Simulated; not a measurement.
# A relaxation, step by step

CH6F2Si2, closed shell, PBE0-D4/def2-TZVP. Settings:

```yaml
hamiltonian: {xc: pbe0, dispersion: d4}
relax: {f_tol: 0.005, max_steps: 200}
```

Start, a step off a saddle point along its unstable mode:

| atom | x (Å) | y (Å) | z (Å) |
| --- | --- | --- | --- |
| Si1 | 0.0068 | -1.2103 | -0.7857 |
| Si2 | 0.9985 | 0.6871 | -0.0775 |
| C3 | -0.8005 | -0.8042 | 0.7053 |
| H4 | -0.6093 | 1.5564 | 0.3015 |
| F5 | -0.8478 | -0.8680 | -2.0917 |
| F6 | 0.8456 | -2.4945 | -1.1759 |
| H7 | -0.4120 | 2.1170 | 0.1373 |
| H8 | 1.5479 | 0.7937 | 1.2884 |
| H9 | 1.4584 | 1.9758 | -0.7650 |
| H10 | -1.8972 | -0.7824 | 0.8224 |
| H11 | -0.2904 | -0.9705 | 1.6407 |

| step | energy less the last (meV) | largest force component (eV/Å) |
| --- | --- | --- |
| 1 | 2310.0 | 7.509 |
| 4 | 573.6 | 1.297 |
| 7 | 75.0 | 0.362 |
| 10 | 24.7 | 0.176 |
| 13 | 12.1 | 0.055 |
| 16 | 9.9 | 0.095 |
| 19 | 8.7 | 0.033 |
| 22 | 8.4 | 0.029 |
| 25 | 8.0 | 0.052 |
| 28 | 7.1 | 0.071 |
| 31 | 5.9 | 0.024 |
| 34 | 4.5 | 0.119 |
| 37 | 2.6 | 0.097 |
| 40 | 1.3 | 0.094 |
| 43 | 0.5 | 0.108 |
| 46 (rejected trial) | 0.4 | 0.026 |
| 49 | 0.1 | 0.048 |
| 52 | 0.0 | 0.004 |
| 53 | 0.0 | 0.002 |

Step 10, positions (Å) and forces (eV/Å):

| atom | x | y | z | Fx | Fy | Fz |
| --- | --- | --- | --- | --- | --- | --- |
| Si1 | 0.267 | -1.464 | -0.990 | -0.103 | 0.045 | 0.055 |
| Si2 | 1.198 | 0.281 | 0.029 | 0.090 | -0.064 | -0.031 |
| C3 | -0.463 | -0.635 | 0.488 | 0.058 | 0.176 | 0.085 |
| H4 | -1.455 | 2.422 | 0.776 | -0.007 | 0.017 | 0.010 |
| F5 | -0.512 | -1.335 | -2.366 | 0.011 | -0.027 | 0.029 |
| F6 | 0.688 | -2.983 | -0.824 | -0.003 | -0.014 | -0.017 |
| H7 | -1.317 | 3.096 | 0.487 | -0.008 | 0.001 | 0.002 |
| H8 | 2.276 | 0.205 | 1.043 | 0.019 | 0.009 | 0.002 |
| H9 | 1.053 | 1.633 | -0.555 | -0.024 | 0.036 | 0.020 |
| H10 | -1.375 | -0.035 | 0.484 | 0.024 | -0.164 | -0.083 |
| H11 | -0.359 | -1.184 | 1.428 | -0.058 | -0.015 | -0.071 |

Step 31, positions (Å) and forces (eV/Å):

```csv
atom,x,y,z,Fx,Fy,Fz
Si1,0.342,-1.583,-0.957,-0.005,-0.019,-0.007
Si2,1.148,0.317,-0.119,0.001,0.002,-0.001
C3,-0.547,-0.561,0.289,-0.002,-0.002,-0.010
H4,-1.332,2.485,1.332,0.008,0.023,-0.018
F5,-0.318,-1.726,-2.393,0.010,0.003,0.021
F6,0.814,-3.033,-0.517,-0.006,0.018,-0.006
H7,-1.183,3.087,0.915,-0.005,-0.024,0.020
H8,2.129,0.351,0.991,-0.002,0.002,0.000
H9,1.039,1.618,-0.821,0.000,-0.002,0.000
H10,-1.439,-0.018,-0.025,0.000,-0.001,0.001
H11,-0.653,-0.938,1.306,0.002,0.001,0.000
```

Step 52, positions (Å) and forces (eV/Å):

```tsv
atom	x	y	z	Fx	Fy	Fz
Si1	0.394	-1.627	-0.881	-0.002	-0.002	-0.002
Si2	1.013	0.418	-0.250	0.001	0.000	0.001
C3	-0.683	-0.488	0.084	-0.001	-0.001	0.001
H4	-1.047	2.254	1.433	0.000	0.001	0.000
F5	-0.075	-2.012	-2.347	0.001	0.001	0.004
F6	0.862	-2.968	-0.175	-0.001	0.004	-0.001
H7	-0.798	2.935	1.612	-0.001	-0.001	0.000
H8	1.844	0.672	0.950	-0.001	0.000	-0.001
H9	0.939	1.593	-1.150	0.000	-0.001	0.001
H10	-1.556	-0.051	-0.402	0.002	-0.001	0.000
H11	-0.892	-0.724	1.128	0.001	0.000	-0.002
```

Last step (53):

Si1  (0.394, -1.628, -0.880)
Si2  (1.012, 0.418, -0.253)
C3  (-0.684, -0.487, 0.082)
H4  (-1.046, 2.252, 1.435)
F5  (-0.073, -2.016, -2.346)
F6  (0.861, -2.967, -0.171)
H7  (-0.795, 2.931, 1.620)
H8  (1.842, 0.675, 0.948)
H9  (0.939, 1.592, -1.155)
H10  (-1.556, -0.051, -0.407)
H11  (-0.895, -0.721, 1.125)
(Å)

The run took 38 s on 8 CPU threads of an AMD EPYC 9R45 (shared host), with 0.6 GiB of host memory at its peak.
